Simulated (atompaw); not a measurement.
# Plane-wave convergence, PAW (atompaw) potential for Cd (Z = 48)

```
Element                 : cadmium
Generator               : atompaw 4.2.0.5
Type                    : PAW
Functional              : LDA (PW92)
Relativity              : scalar-relativistic
Frozen core             : [Kr] 4d10
Valence charge          : 2
Reference configuration : 5s1 5p0 (charge +1)
Partial waves           : 5s (bound): rc 1.80 bohr; 5s channel at 1.15 Ry: rc 2.40 bohr; 5p (bound, empty): rc 2.40 bohr; 5p channel at 1.4 Ry: rc 2.40 bohr; 5d channel at 0.05 Ry: rc 2.15 bohr; 5d channel at 2.35 Ry: rc 2.15 bohr
Local potential         : bessel scheme, radius 2.40 bohr
Core correction         : smooth core density matched at 1.55 bohr
Augmentation charge     : sinc compensation charge, radius 1.85 bohr; PAW radius 2.40 bohr; waves and projectors: custom polynom vanderbiltortho
```

The pseudo-atom Hamiltonian at the reference potential is diagonalised in spherical Bessel functions j_l(qr) that vanish at 20 bohr, with q² up to the cutoff. All-electron valence levels (Ry): 5s -0.9887, 5p -0.5593.

**Question.** How do the lowest levels (Ry) of each channel move with the cutoff, and are there ghosts?

**Answer.**

| cutoff (Ry) | s #1 | p #1 | d #1 | f #1 | f #2 | Σ f·Δε (mRy) |
| --- | --- | --- | --- | --- | --- | --- |
| 8 | -0.9857 | -0.5562 | -0.1830 | -0.0509 | 0.0471 | 3.0 |
| 10 | -0.9866 | -0.5582 | -0.1939 | -0.0509 | 0.0471 | 2.1 |
| 12 | -0.9872 | -0.5591 | -0.4881 | -0.0509 | 0.0471 | 1.5 |
| 15 | -0.9878 | -0.5593 | -0.8337 | -0.0509 | 0.0471 | 0.9 |
| 18 | -0.9883 | -0.5593 | -0.9962 | -0.0509 | 0.0471 | 0.4 |
| 21 | -0.9883 | -0.5593 | -1.0063 | -0.0509 | 0.0471 | 0.4 |
| 400 | -0.9887 | -0.5593 | -1.0874 | -0.0509 | 0.0471 | 0.0 |

Result: ghost state, extra bound levels that the all-electron valence spectrum of the same l lacks: d at -14.8 eV (a true bound ghost makes a file unfit for plane-wave use); 10 mRy is reached at 6 Ry and 1 mRy at 15 Ry.

Timing: the atompaw run behind this took 2 s of wall time on one thread (processor not recorded).
